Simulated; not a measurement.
```yaml
crystal:
  periodic: [false, false, false]
  atoms:
    - {symbol: C, position_ang: [2.138936, 1.331675, 0.712623]}
    - {symbol: N, position_ang: [1.381698, 0.259222, 0.107921]}
    - {symbol: Ti, position_ang: [-0.399911, -0.147668, 0.553281]}
    - {symbol: F, position_ang: [-0.677241, -0.105475, 2.326808]}
    - {symbol: N, position_ang: [-1.488230, 1.090465, -0.351227]}
    - {symbol: C, position_ang: [-1.237835, 2.044043, -1.405727]}
    - {symbol: N, position_ang: [-0.744605, -1.844194, -0.180801]}
    - {symbol: C, position_ang: [-0.292815, -3.077824, 0.422015]}
    - {symbol: H, position_ang: [3.004921, 0.966441, 1.277852]}
    - {symbol: H, position_ang: [1.509950, 1.885991, 1.415712]}
    - {symbol: H, position_ang: [2.500546, 2.052970, -0.031083]}
    - {symbol: H, position_ang: [1.931148, -0.304584, -0.524994]}
    - {symbol: H, position_ang: [-2.426110, 1.188930, 0.025910]}
    - {symbol: H, position_ang: [-0.207587, 1.942061, -1.749890]}
    - {symbol: H, position_ang: [-1.893402, 1.881912, -2.270699]}
    - {symbol: H, position_ang: [-1.378043, 3.080147, -1.072946]}
    - {symbol: H, position_ang: [-1.336434, -1.991829, -0.985686]}
    - {symbol: H, position_ang: [0.340899, -3.661553, -0.257711]}
    - {symbol: H, position_ang: [0.306197, -2.863799, 1.312476]}
    - {symbol: H, position_ang: [-1.123983, -3.717528, 0.742366]}
basis:
  gaussian: {orbitals: def2-TZVP}
total_charge: 1
magnetization: {spin_polarized: true, initial_magnetization: 2}
hamiltonian: {xc: {name: BLYP}, dispersion: d3bjatm}
accuracy: high
```

```sh
$ dft run in.yaml --threads 4 --pin off --events-out ev --progress --plain --max-ram 46080MiB --backend cuda --devices 0, --max-vram 37GiB
```

Shortened log:

```
Error: a molecule whose nuclei and cores have a total charge of 82 cannot have a net charge of 1 together with 2 unpaired electrons
```

(1) Something in this input is off. What?

## Answers

(1) The number of unpaired electrons doesn't fit the electron count. The program refused the input.
